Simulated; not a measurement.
The gradient vanishes at this geometry of [disulfane]+ (point group C2v).

```xyz
4

S     -0.8936     0.7287     0.3875
S      1.0807     0.5579    -0.0202
H     -1.2735    -0.5412     0.0599
H      1.0864    -0.7454    -0.4272
```
Charge +1, spin multiplicity 2.

Problem. A frequency calculation with PBE/def2-TZVP, unrestricted follows. What does it show?

Solution. Minimum. Vibrational wavenumbers (cm⁻¹): 352, 563, 810, 893, 2540, 2562. Another start of this set ends 13.46 kJ/mol lower at this level (same bonds; that end against this one: another conformation, H–S–S–H torsions 180° against 0°; C2h). At this point <S²> = 0.75.
